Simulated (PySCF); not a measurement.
# 31P chemical shifts

Computational details: GIAO PBE0/pcSseg-1 shieldings, coordinates at the GFN2-xTB level, in PySCF (fast rotation and ring inversion assumed for equivalent nuclei, one computed conformer, gas phase, relativity neglected).

Shieldings were converted by a linear fit to measured shifts: 31P (scatter 18.1 ppm rms vs H3PO4, solution or neat liquid). Occasional misses reach two or three times the rms, and more in compound classes unlike the fitted ones.

(1) Give the 31P shifts of `C=CC/P=P/C[SiH3]`, `CC#CP1CCCCC1`, `CO[Si@@H](O[SiH3])[Si@@H](C)P`.

(2) Match the shifts 278.9, 151.6, 61.4, -53.7, -246.4 ppm to `CCO[Si@H](O)[SiH2][SiH2]P`, `CCP1C=CC(C)C=C1`, `CC#C/P=C(\C)C(C)C`, `CC/C=P\N(CC)CC`, `C=C=PC(F)(F)F`.

## Answers

(1) 
```
                                         compound                                     environment  δ (ppm)
[CH2:1]=[CH:2][CH2:3]/[P:4]=[P:5]/[CH2:6][SiH3:7]                   P5: phosphorus bonded to C, P    562.3
[CH2:1]=[CH:2][CH2:3]/[P:4]=[P:5]/[CH2:6][SiH3:7]                   P4: phosphorus bonded to C, P    528.1
                                     CC#CP1CCCCC1  phosphorus bonded to 3 C, in a 6-membered ring    -53.6
                    CO[Si@@H](O[SiH3])[Si@@H](C)P                    phosphorus bonded to Si, 2 H   -236.1
```

(2) 278.9: CC/C=P\N(CC)CC (phosphorus bonded to C, N); 151.6: CC#C/P=C(\C)C(C)C (phosphorus bonded to 2 C); 61.4: C=C=PC(F)(F)F (phosphorus bonded to 2 C); -53.7: CCP1C=CC(C)C=C1 (phosphorus bonded to 3 C, in a 6-membered ring); -246.4: CCO[Si@H](O)[SiH2][SiH2]P (phosphorus bonded to Si, 2 H).

Run times: 8 timed runs behind this (PBE0/pcSseg-1 NMR shielding; inputs of 9 to 25 atoms) took 12 s to 2.6 min of wall time each (median 96 s), on one thread of various Arm Neoverse and Intel Xeon processors (where recorded). Some hosts were shared with other jobs, which can slow a run.
